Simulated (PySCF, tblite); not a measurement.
Isomers of C7H16Si2. Computed with GFN2-xTB (tblite): harmonic, unscaled wavenumbers at the GFN2-xTB geometry, gas phase. The method is semi-empirical: single wavenumbers can be off by several per cent or more. Modes of hydrogen on silicon can be 10 to 20 % off. One conformer each.

Electronic energies: PBE0/pcSseg-1 single points on the GFN2-xTB geometries (PySCF, gas phase).

```tsv
SMILES	electronic energy, lowest = 0 (kJ/mol)
C#C[C@@](C)(C[SiH3])C[SiH2]C	231.5
C=C[C@@H]1C[C@@H]1[C@@H]([SiH3])C[SiH3]	222.4
CCCC1=C(C[SiH3])C[SiH2]1	135.0
C1CCC([SiH]2C[SiH2]C2)C1	0.0
C[SiH](C)CCC#CC[SiH3]	159.6
```

Question: How do GFN2-xTB zero-point energies change the relative energies?

Answer: 
```tsv
SMILES	ZPE (kJ/mol)	of it from modes above 1550 cm⁻¹	electronic (kJ/mol)	with ZPE, lowest = 0 (kJ/mol)	lowest mode (cm⁻¹)	rings
C1CCC([SiH]2C[SiH2]C2)C1	544.3	272.5	0.0	0.0	36	2
CCCC1=C(C[SiH3])C[SiH2]1	523.6	273.4	135.0	114.3	22	1
C[SiH](C)CCC#CC[SiH3]	518.9	282.8	159.6	134.3	20i	0
C=C[C@@H]1C[C@@H]1[C@@H]([SiH3])C[SiH3]	515.6	272.9	222.4	193.7	46	1
C#C[C@@](C)(C[SiH3])C[SiH2]C	514.6	280.5	231.5	201.8	23	0
```

The zero-point energies span 29.7 kJ/mol, from `C#C[C@@](C)(C[SiH3])C[SiH2]C` to `C1CCC([SiH]2C[SiH2]C2)C1`. Slightly imaginary modes are left out of the zero-point energy: `C[SiH](C)CCC#CC[SiH3]` 19.8i cm⁻¹. The order is unchanged.

Question: And how do the electronic energies of GFN2-xTB itself compare?

Answer: `C1CCC([SiH]2C[SiH2]C2)C1` 0.0; `CCCC1=C(C[SiH3])C[SiH2]1` 32.4; `C[SiH](C)CCC#CC[SiH3]` 118.5; `C=C[C@@H]1C[C@@H]1[C@@H]([SiH3])C[SiH3]` 63.8; `C#C[C@@](C)(C[SiH3])C[SiH2]C` 114.8 kJ/mol, lowest = 0. Against the energies above, taken from the same isomer `C1CCC([SiH]2C[SiH2]C2)C1`, the largest difference is 158.6 kJ/mol.

Wall times with 25 atoms in the input: PBE0/pcSseg-1 NMR shielding in PySCF (5 runs), 40 s to 3.2 min each. They ran on one thread of various AMD EPYC, Arm Neoverse and Intel Xeon processors. The hosts were shared, so the times are rough.
